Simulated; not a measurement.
Input:

Input:
```yaml
crystal:
  periodic: [false, false, false]
  atoms:
    - {symbol: W, position_ang: [0.00337264, 0.00585587, -0.23953317]}
    - {symbol: Cl, position_ang: [2.14739496, 0.01666381, 0.55239464]}
    - {symbol: Cl, position_ang: [-2.16207586, -0.04215404, 0.49027918]}
basis:
  gaussian:
    orbitals: def2-TZVPD
hamiltonian:
  xc: {name: wB97X}
magnetization: {spin_polarized: true, initial_magnetization: 4}
```

Problem. Predict the final energy.

Solution. -987.53508 Eh (wB97X/def2-TZVPD). The basis has 135 functions.

The spin state was set by rule; other spins were not relaxed.
